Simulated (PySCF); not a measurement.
Compound: In(SMe2)F3, C2H6F3InS.
SMILES: `C[S](C)->[In]([F])([F])[F]`

The calculation used PBE0-D3(BJ)/def2-SVP geometry optimisation, gas phase, def2 core potentials past Kr in PySCF.

Masses are those of the commonest isotopes; rigid-rotor values at the optimised geometry. 

Problem. Give the principal moments of inertia and the rotational constants in MHz.

Solution. Ia = 281.70, Ib = 503.26, Ic = 572.53 u·Å²; 505379 MHz·u·Å²/I gives A = 1794, B = 1004, C = 882.7 MHz.

Problem. What kind of rotor is it?

Solution. An asymmetric top: κ = (2 × 1004 − 1794 − 882.7)/(1794 − 882.7) = -0.73.

Problem. Is it planar, by Δ = Ic − Ia − Ib?

Solution. Not planar: Δ = Ic − Ia − Ib = -212.43 u·Å². For a rigid frame Δ = −2 Σ m c², so Σ m c² = 106.22 u·Å² lies off the ab plane: 3.31 from hydrogen and 102.91 from heavier atoms. The atom farthest from that plane is 1.89 Å away.

Problem. Give the coordinates in the principal-axis frame, origin at the centre of mass.

Solution. The sense of each axis is arbitrary; atoms in the order of the calculation.
| atom | mass (u) | a (Å) | b (Å) | c (Å) |
| --- | --- | --- | --- | --- |
| In1 | 114.904 | -0.665 | 0.000 | -0.034 |
| S2 | 31.972 | 1.820 | 0.029 | 0.817 |
| C3 | 12.000 | 2.349 | 1.408 | -0.234 |
| C4 | 12.000 | 2.284 | -1.380 | -0.226 |
| H5 | 1.008 | 1.860 | 1.314 | -1.214 |
| H6 | 1.008 | 3.444 | 1.394 | -0.321 |
| H7 | 1.008 | 2.030 | 2.333 | 0.266 |
| H8 | 1.008 | 1.869 | -1.225 | -1.232 |
| H9 | 1.008 | 3.377 | -1.475 | -0.245 |
| H10 | 1.008 | 1.834 | -2.272 | 0.230 |
| F11 | 18.998 | -1.521 | 1.614 | 0.653 |
| F12 | 18.998 | -1.246 | -1.793 | 0.487 |
| F13 | 18.998 | 0.038 | 0.109 | -1.886 |

Problem. List the rotational levels J(Ka,Kc) to J = 4 (MHz).

Solution. Above 0(0,0):
J = 1: 1(0,1) 1887, 1(1,1) 2677, 1(1,0) 2798
J = 2: 2(0,2) 5648, 2(1,2) 6329, 2(1,1) 6694, 2(2,1) 9063, 2(2,0) 9076
J = 3: 3(0,3) 11258, 3(1,3) 11800, 3(1,2) 12528, 3(2,2) 14724, 3(2,1) 14788, 3(3,1) 18984, 3(3,0) 18985
J = 4: 4(0,4) 18684, 4(1,4) 19081, 4(1,3) 20290, 4(2,3) 22261, 4(2,2) 22447, 4(3,2) 26556, 4(3,1) 26562, 4(4,1) 32488, 4(4,0) 32488
The levels of one J sum to (2J + 1)J(J + 1)(A + B + C)/3.

Problem. Which lines would a microwave search look for?

Solution. The dipole components are |μa| = 5.74 D, |μb| = 0.16 D, |μc| = 0.27 D. Intensities carry the squares of the components, which stand as 1.00 : 0.00 : 0.00 (a : b : c). Some lines, for components of 0.1 D or more:

```csv
type,branch,"J(Ka,Kc)",MHz,lower level (cm⁻¹)
a,Q,"5(1,4) ← 5(1,5)",1799,0.939
b,Q,"3(3,0) ← 3(2,1)",4198,0.493
b,Q,"5(3,3) ← 5(2,4)",4359,1.056
b,R,"2(1,2) ← 1(0,1)",4442,0.063
b,Q,"4(4,0) ← 4(3,1)",5927,0.886
b,R,"2(2,0) ← 1(1,1)",6399,0.089
c,R,"3(2,1) ← 2(1,1)",8094,0.223
a,R,"5(4,1) ← 4(4,0)",9464,1.084
a,R,"5(1,4) ← 4(1,3)",9672,0.677
c,R,"5(2,3) ← 4(1,3)",11786,0.677
b,R,"4(3,1) ← 3(2,2)",11838,0.491
b,R,"5(2,3) ← 4(1,4)",12995,0.636
b,R,"5(3,3) ← 4(2,2)",13579,0.749
```

Not checked by PBE0-D3(BJ)/def2-SVP frequencies. Zero-point vibration and centrifugal distortion are left out. A rigid rotor knows nothing of internal rotation, which can split or shift real lines.

The PBE0-D3(BJ)/def2-SVP geometry optimisation behind this (13 atoms in its input) took 3.5 min on one thread of Arm Neoverse V1, with a peak memory of 0.56 GiB. The host was shared with other jobs.
